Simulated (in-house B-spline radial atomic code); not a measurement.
A run on In⁻ that did not converge. Method: scalar-relativistic (X2C) wB97X, spin-polarised, spherical fractional occupations, Fermi nucleus of rms radius 4.6156 fm; computed with an all-electron radial atomic-structure program (B-spline basis).

Command:
```bash
python run_scf.py task.json out
```
Settings (nuclear radius in fm, mass in u):
```
Z                49
configuration    [Kr] 4d10 5s2 5p2
hamiltonian      x2c
method           wb97x
spin_polarised   True
nucleus          fermi
rms_radius       4.6156
atomic_mass      114.90388
speed_of_light   137.035999084
```

First and last ten iterations of the last attempt (damped for 15 steps, keeping 80 % of the old Fock matrix, then DIIS):
```
 iter        energy (Eh)    residual
    1       -5879.849427    4.70e-01
    2       -5880.049278    1.68e-01
    3       -5880.727391    1.03e-01
    4       -5880.997319    6.48e-02
    5       -5881.101127    4.11e-02
    6       -5881.140221    2.63e-02
    7       -5881.155106    1.69e-02
    8       -5881.160722    1.10e-02
    9       -5881.162697    7.27e-03
   10       -5881.163463    4.88e-03
  111       -5881.164308    6.78e-06
  112       -5881.164308    8.28e-06
  113       -5881.164308    6.74e-06
  114       -5881.164308    4.86e-06
  115       -5881.164308    6.09e-06
  116       -5881.164308    3.79e-06
  117       -5881.164308    3.20e-06
  118       -5881.164308    3.38e-06
  119       -5881.164308    3.68e-06
  120       -5881.164308    3.24e-06
 not converged after 120 iterations
```

The smallest residual met was 1.1e-06; the threshold is about 5e-07. Over the last five steps the energy moves by less than 1e-08 hartree, but the orbitals didn't meet the threshold.Radii and densities under X2C are those of the two-component orbitals, without the picture-change correction, which makes inner s shells of heavy atoms about 5 % too small.

Cost: the calculation behind this lasted 16 s of wall time on one thread (processor not recorded).
